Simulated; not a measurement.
Two isomers of CH7BClNSi: A = `[SiH3]NCBCl`, B = `BC[SiH](N)Cl`.

Computed with an electronic-structure code on PBE0-D4/def2-TZVP structures; ΔE is electronic, products minus reactants. CCSD(T)/CBS is the MP2 limit (def2-TZVPP, def2-QZVPP) plus CCSD(T) − MP2 in def2-TZVPP, frozen cores. Functionals use def2-TZVPP. One conformer a species, not always the lowest.

Question: Which is lower in electronic energy at CCSD(T)/CBS, and by how much? (Estimate.)

Answer: the program gave: B, by 126.8 kJ/mol.

Question: Give E(B) − E(A) in kJ/mol with ωB97M-V, CCSD(T)/def2-TZVPP, CCSD/def2-TZVPP, B2PLYP, HF/def2-TZVPP, PBE-D4, r2SCAN-D4. (Best estimate.)

Answer: the program gave: ωB97M-V -126.5, CCSD(T)/def2-TZVPP -120.2, CCSD/def2-TZVPP -120.7, B2PLYP -121.3, HF/def2-TZVPP -120.8, PBE-D4 -116.9, r2SCAN-D4 -127.2. None reverses the order clearly.

Largest T1 diagnostic: 0.011.

The D4 term adds −3.1 kJ/mol with B3LYP and −1.6 kJ/mol with PBE0; it sums over pairs of atoms, weighted by their polarisabilities, and B3LYP, whose exchange is more repulsive, gets the larger term. From PBE to PBE0 (25 % exact exchange), in def2-TZVPP and without D4, E(B) − E(A) moves by −5.4 kJ/mol.

B3LYP here is the variant with VWN-RPA as its local correlation; programs differ in this.

Wall-clock times of runs on species here (12 atoms): PBE-D4/def2-TZVPP single point (2 runs), 2 to 2.6 s each; CCSD(T)/def2-TZVPP single point (2 runs), 98 s to 2.8 min each. They ran on 4 threads of Arm Neoverse V2 or Intel Xeon Platinum 8488C. The hosts were shared with other jobs. The program was a development build.
